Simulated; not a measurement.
**Nudged elastic band run: AlFH₆OSi**

The input (input.yaml):

```yaml
crystal:
  periodic: [false, false, false]
  atoms:
    - { symbol: Si, position_ang: [-0.014645, 0.069023, -0.092413] }
    - { symbol: F, position_ang: [0.237753, -0.541131, 1.37488] }
    - { symbol: H, position_ang: [1.245414, -0.15197, -0.85064] }
    - { symbol: H, position_ang: [-0.392061, 1.493846, -0.104843] }
    - { symbol: H, position_ang: [-1.022359, -0.769804, -0.849022] }
    - { symbol: O, position_ang: [-2.396506, 0.177711, 1.221729] }
    - { symbol: Al, position_ang: [-2.905901, -0.966904, 0.019848] }
    - { symbol: H, position_ang: [-2.797235, -2.520709, 0.352398] }
    - { symbol: H, position_ang: [-3.656017, -0.36207, -1.239082] }
    - { symbol: H, position_ang: [-2.054943, -0.166192, 2.055145] }
basis:
  gaussian: { orbitals: "6-31G*" }
hamiltonian:
  xc: pbe0
  dispersion: d4
neb:
  order_check: false
  images: 9
  f_tol: 0.05
  max_iterations: 33
  final_atoms:
    - { symbol: Si, position_ang: [-0.21185364, 0.01360106, -0.50640133] }
    - { symbol: F, position_ang: [-0.80602042, 0.49411693, 2.63725144] }
    - { symbol: H, position_ang: [0.94144508, -0.71226278, 0.08202447] }
    - { symbol: H, position_ang: [0.01034595, 1.47790198, -0.4167644] }
    - { symbol: H, position_ang: [-0.36288652, -0.37808077, -1.93685908] }
    - { symbol: O, position_ang: [-1.60967046, -0.3864773, 0.31592658] }
    - { symbol: Al, position_ang: [-3.07880546, -1.23995961, 0.01807934] }
    - { symbol: H, position_ang: [-3.28479424, -1.85213524, -1.42893354] }
    - { symbol: H, position_ang: [-4.07860267, -1.3191423, 1.23928006] }
    - { symbol: H, position_ang: [-1.27565762, 0.16423804, 1.88439645] }
  initial_path:
    images:
      - { positions_ang: [[-0.014645, 0.069023, -0.092413], [0.237753, -0.541131, 1.37488], [1.245414, -0.15197, -0.85064], [-0.392061, 1.493846, -0.104843], [-1.022359, -0.769804, -0.849022], [-2.396506, 0.177711, 1.221729], [-2.905901, -0.966904, 0.019848], [-2.797235, -2.520709, 0.352398], [-3.656017, -0.36207, -1.239082], [-2.054943, -0.166192, 2.055145]] }
      - { positions_ang: [[-0.00988014, 0.05264808, -0.06427685], [0.1793863, -0.43890534, 1.49733604], [1.27653701, -0.12618613, -0.75908973], [-0.44366264, 1.43307192, -0.17369022], [-0.95277929, -0.85436304, -0.77340776], [-2.29502085, 0.14245174, 1.09960649], [-2.9624287, -0.96204959, -0.01530971], [-2.82172921, -2.49824417, 0.15839913], [-3.84409189, -0.35054129, -1.0645908], [-1.88283059, -0.13608217, 1.98302341]] }
      - { positions_ang: [[-0.00511527, 0.03627317, -0.0361407], [0.1210196, -0.33667969, 1.61979209], [1.30766002, -0.10040227, -0.66753945], [-0.49526429, 1.37229783, -0.24253745], [-0.88319959, -0.93892208, -0.69779352], [-2.19353569, 0.10719248, 0.97748398], [-3.01895641, -0.95719519, -0.05046741], [-2.84622343, -2.47577935, -0.03559974], [-4.03216678, -0.33901258, -0.89009961], [-1.71071818, -0.10597233, 1.91090181]] }
      - { positions_ang: [[-0.00035041, 0.01989825, -0.00800455], [0.0626529, -0.23445403, 1.74224813], [1.33878304, -0.0746184, -0.57598918], [-0.54686593, 1.31152375, -0.31138467], [-0.81361988, -1.02348111, -0.62217929], [-2.09205054, 0.07193322, 0.85536147], [-3.07548411, -0.95234078, -0.08562512], [-2.87071764, -2.45331452, -0.22959861], [-4.22024166, -0.32748387, -0.71560841], [-1.53860577, -0.0758625, 1.83878022]] }
      - { positions_ang: [[0.00441445, 0.00352334, 0.0201316], [0.0042862, -0.13222837, 1.86470418], [1.36990605, -0.04883454, -0.4844389], [-0.59846757, 1.25074966, -0.38023189], [-0.74404017, -1.10804015, -0.54656505], [-1.99056538, 0.03667396, 0.73323897], [-3.13201181, -0.94748638, -0.12078283], [-2.89521186, -2.43084969, -0.42359748], [-4.40831655, -0.31595517, -0.54111721], [-1.36649336, -0.04575266, 1.76665862]] }
      - { positions_ang: [[0.00917932, -0.01285158, 0.04826774], [-0.0540805, -0.03000272, 1.98716022], [1.40102906, -0.02305067, -0.39288863], [-0.65006922, 1.18997558, -0.44907911], [-0.67446046, -1.19259919, -0.47095081], [-1.88908023, 0.0014147, 0.61111646], [-3.18853952, -0.94263197, -0.15594053], [-2.91970607, -2.40838486, -0.61759635], [-4.59639144, -0.30442646, -0.36662602], [-1.19438095, -0.01564283, 1.69453703]] }
      - { positions_ang: [[-0.03502727, -0.00756105, -0.06266607], [-0.20446848, 0.07482121, 2.11717846], [1.30911227, -0.1608931, -0.29790601], [-0.51798618, 1.24756086, -0.44261617], [-0.61214568, -1.02969551, -0.76413246], [-1.83319827, -0.0761637, 0.55207848], [-3.16659271, -1.0020975, -0.12113656], [-2.99272371, -2.29713494, -0.77986379], [-4.49283369, -0.50736963, -0.0454448], [-1.21063628, 0.02033335, 1.73250891]] }
      - { positions_ang: [[-0.07923387, -0.00227052, -0.17359989], [-0.35485647, 0.17964514, 2.24719671], [1.21719547, -0.29873552, -0.20292339], [-0.38590315, 1.30514614, -0.43615323], [-0.54983089, -0.86679182, -1.05731412], [-1.77731632, -0.1537421, 0.49304051], [-3.1446459, -1.06156303, -0.08633259], [-3.06574134, -2.18588502, -0.94213123], [-4.38927593, -0.71031279, 0.27573641], [-1.22689161, 0.05630952, 1.7704808]] }
      - { positions_ang: [[-0.12344046, 0.00302001, -0.2845337], [-0.50524445, 0.28446907, 2.37721495], [1.12527867, -0.43657794, -0.10794077], [-0.25382012, 1.36273142, -0.42969028], [-0.4875161, -0.70388814, -1.35049577], [-1.72143437, -0.2313205, 0.43400253], [-3.12269908, -1.12102856, -0.05152861], [-3.13875897, -2.07463509, -1.10439867], [-4.28571818, -0.91325596, 0.59691763], [-1.24314695, 0.0922857, 1.80845268]] }
      - { positions_ang: [[-0.16764705, 0.00831053, -0.39546751], [-0.65563243, 0.389293, 2.5072332], [1.03336188, -0.57442036, -0.01295815], [-0.12173708, 1.4203167, -0.42322734], [-0.42520131, -0.54098445, -1.64367742], [-1.66555241, -0.3088989, 0.37496456], [-3.10075227, -1.18049408, -0.01672464], [-3.21177661, -1.96338517, -1.2666661], [-4.18216043, -1.11619913, 0.91809885], [-1.25940228, 0.12826187, 1.84642456]] }
      - { positions_ang: [[-0.21185364, 0.01360106, -0.50640133], [-0.80602042, 0.49411693, 2.63725144], [0.94144508, -0.71226278, 0.08202447], [0.01034595, 1.47790198, -0.4167644], [-0.36288652, -0.37808077, -1.93685908], [-1.60967046, -0.3864773, 0.31592658], [-3.07880546, -1.23995961, 0.01807934], [-3.28479424, -1.85213524, -1.42893354], [-4.07860267, -1.3191423, 1.23928006], [-1.27565762, 0.16423804, 1.88439645]] }
```

Launched with:

```bash
$ dft run input.yaml --threads 1 --pin off --max-ram 2048MiB --backend cpu --events-out ev --progress --plain --runs-dir out
```

Output, in part (warnings, iteration lines):

```
NEB end point (image 0): max|allowed force component| = 2.763e-2 eV/Å (the criterion of neb.relax_end_points is 1.000e-2)
NEB end point (image 10): max|allowed force component| = 2.472e-2 eV/Å (the criterion of neb.relax_end_points is 1.000e-2)
NEB iter   1: max|band force component| = 5.136e0 eV/Å  barrier→ = 3.6592 eV  barrier← = 3.3668 eV  Δτ_max = 0.2000 Å  (259 SCF iters)
NEB iter   2: max|band force component| = 2.473e0 eV/Å  barrier→ = 1.7995 eV  barrier← = 1.5070 eV  Δτ_max = 0.1989 Å  (251 SCF iters)
NEB iter   3: max|band force component| = 2.636e0 eV/Å  barrier→ = 1.4683 eV  barrier← = 1.1758 eV  Δτ_max = 0.0999 Å  (240 SCF iters)
NEB iter   4: max|band force component| = 1.411e0 eV/Å  barrier→ = 1.3551 eV  barrier← = 1.0626 eV  Δτ_max = 0.1994 Å  (225 SCF iters)
NEB iter   5: max|band force component| = 2.526e0 eV/Å  barrier→ = 1.3159 eV  barrier← = 1.0234 eV  Δτ_max = 0.1007 Å  (230 SCF iters)
NEB iter   6: max|band force component| = 9.601e-1 eV/Å  barrier→ = 1.3735 eV  barrier← = 1.0810 eV  Δτ_max = 0.2000 Å  (221 SCF iters)
NEB iter   7: max|band force component| = 1.195e0 eV/Å  barrier→ = 1.4480 eV  barrier← = 1.1555 eV  Δτ_max = 0.1003 Å  (224 SCF iters)
NEB iter   8: max|band force component| = 1.493e0 eV/Å  barrier→ = 1.3489 eV  barrier← = 1.0564 eV  Δτ_max = 0.0502 Å  (218 SCF iters)
NEB iter   9: max|band force component| = 1.380e0 eV/Å  barrier→ = 1.1952 eV  barrier← = 0.9027 eV  Δτ_max = 0.0502 Å  (219 SCF iters)
NEB iter  10: max|band force component| = 1.167e0 eV/Å  barrier→ = 1.1299 eV  barrier← = 0.8374 eV  Δτ_max = 0.1008 Å  (218 SCF iters)
NEB iter  11: max|band force component| = 2.067e0 eV/Å  barrier→ = 1.0850 eV  barrier← = 0.7925 eV  Δτ_max = 0.0502 Å  (217 SCF iters)
NEB iter  12: max|band force component| = 9.093e-1 eV/Å  barrier→ = 1.1287 eV  barrier← = 0.8363 eV  Δτ_max = 0.1006 Å  (216 SCF iters)
NEB iter  13: max|band force component| = 7.102e-1 eV/Å  barrier→ = 1.1829 eV  barrier← = 0.8904 eV  Δτ_max = 0.1010 Å  (217 SCF iters)
NEB iter  14: max|band force component| = 5.848e-1 eV/Å  barrier→ = 1.2105 eV  barrier← = 0.9180 eV  Δτ_max = 0.1002 Å  (216 SCF iters)
NEB iter  15: max|band force component| = 5.383e-1 eV/Å  barrier→ = 1.2148 eV  barrier← = 0.9223 eV  CI = image 7  Δτ_max = 0.1004 Å  (213 SCF iters)
NEB iter  16: max|band force component| = 8.862e-1 eV/Å  barrier→ = 1.3859 eV  barrier← = 1.0934 eV  CI = image 7  Δτ_max = 0.0501 Å  (220 SCF iters)
NEB iter  17: max|band force component| = 7.104e-1 eV/Å  barrier→ = 1.4498 eV  barrier← = 1.1573 eV  CI = image 7  Δτ_max = 0.0502 Å  (216 SCF iters)
NEB iter  18: max|band force component| = 6.435e-1 eV/Å  barrier→ = 1.4436 eV  barrier← = 1.1511 eV  CI = image 7  Δτ_max = 0.0501 Å  (214 SCF iters)
NEB iter  19: max|band force component| = 4.612e-1 eV/Å  barrier→ = 1.4136 eV  barrier← = 1.1212 eV  CI = image 7  Δτ_max = 0.0501 Å  (217 SCF iters)
NEB iter  20: max|band force component| = 3.083e-1 eV/Å  barrier→ = 1.3929 eV  barrier← = 1.1004 eV  CI = image 7  Δτ_max = 0.1003 Å  (215 SCF iters)
NEB iter  21: max|band force component| = 3.184e-1 eV/Å  barrier→ = 1.3632 eV  barrier← = 1.0708 eV  CI = image 7  Δτ_max = 0.1003 Å  (219 SCF iters)
NEB iter  22: max|band force component| = 3.663e-1 eV/Å  barrier→ = 1.3346 eV  barrier← = 1.0421 eV  CI = image 7  Δτ_max = 0.1003 Å  (214 SCF iters)
NEB iter  23: max|band force component| = 3.644e-1 eV/Å  barrier→ = 1.3052 eV  barrier← = 1.0127 eV  CI = image 7  Δτ_max = 0.1007 Å  (217 SCF iters)
NEB iter  24: max|band force component| = 3.645e-1 eV/Å  barrier→ = 1.2740 eV  barrier← = 0.9816 eV  CI = image 7  Δτ_max = 0.0503 Å  (217 SCF iters)
NEB iter  25: max|band force component| = 3.270e-1 eV/Å  barrier→ = 1.2582 eV  barrier← = 0.9657 eV  CI = image 7  Δτ_max = 0.1006 Å  (220 SCF iters)
NEB iter  26: max|band force component| = 3.001e-1 eV/Å  barrier→ = 1.2268 eV  barrier← = 0.9343 eV  CI = image 7  Δτ_max = 0.2000 Å  (214 SCF iters)
NEB iter  27: max|band force component| = 3.409e-1 eV/Å  barrier→ = 1.1697 eV  barrier← = 0.8772 eV  CI = image 7  Δτ_max = 0.2000 Å  (230 SCF iters)
NEB iter  28: max|band force component| = 3.404e-1 eV/Å  barrier→ = 1.1228 eV  barrier← = 0.8303 eV  CI = image 7  Δτ_max = 0.2000 Å  (230 SCF iters)
NEB iter  29: max|band force component| = 2.476e-1 eV/Å  barrier→ = 1.0896 eV  barrier← = 0.7971 eV  CI = image 7  Δτ_max = 0.2000 Å  (224 SCF iters)
NEB iter  30: max|band force component| = 2.963e-1 eV/Å  barrier→ = 1.0805 eV  barrier← = 0.7880 eV  CI = image 7  Δτ_max = 0.1009 Å  (225 SCF iters)
NEB iter  31: max|band force component| = 5.142e-1 eV/Å  barrier→ = 1.0791 eV  barrier← = 0.7866 eV  CI = image 7  Δτ_max = 0.0500 Å  (221 SCF iters)
NEB iter  32: max|band force component| = 1.709e-1 eV/Å  barrier→ = 1.0764 eV  barrier← = 0.7840 eV  CI = image 7  Δτ_max = 0.1003 Å  (220 SCF iters)
NEB iter  33: max|band force component| = 2.151e-1 eV/Å  barrier→ = 1.0726 eV  barrier← = 0.7801 eV  CI = image 7  Δτ_max = 0.1002 Å  (219 SCF iters)
Error: NEB band did not converge after 33 iterations: max|band force component| = 2.15e-1 eV/Å (threshold 5.0e-2); raise `neb.max_iterations` in a new run, which can start from the last band evaluated (`neb.initial_path`, with `crystal.atoms` and `neb.final_atoms` set to its first and last images), …
```

The run ended unconverged. The band didn't meet its force threshold, so its energies are provisional: the largest band force was still 0.22 eV/Å, and over the last iterations the top stayed at 1.08 eV. Neighbouring images lie up to 2.3 Å apart, so the band is torn or far too coarse. Inner images lie below an end point, which means an intermediate or an end that isn't the lowest structure nearby. The orbitals stay closed-shell, which can raise the energy where a bond breaks towards radicals; this wasn't checked here.

Final band (atoms are numbered from 1 in the order of the input):

```csv
image,path coordinate (Å),energy (eV),Si1–F2 (Å),O6–H10 (Å),Si1–O6 (Å)
0,0.00,0.00,1.61,0.96,2.72
1,2.10,0.06,1.62,0.97,3.20
2,4.20,0.11,1.62,0.97,3.87
3,6.30,0.12,1.62,0.97,4.29
4,8.40,0.15,1.62,0.96,3.82
5,10.51,0.06,1.62,0.96,3.11
6,12.62,0.08,1.63,0.96,2.72
7,14.73,1.07,1.94,1.12,1.82
8,17.03,0.26,3.39,1.70,1.67
9,19.34,0.18,3.61,1.71,1.66
10,21.62,0.29,3.24,1.70,1.67
```

The run took 14 min on 1 thread of Arm Neoverse V2 (shared host), peak memory 0.17 GiB.
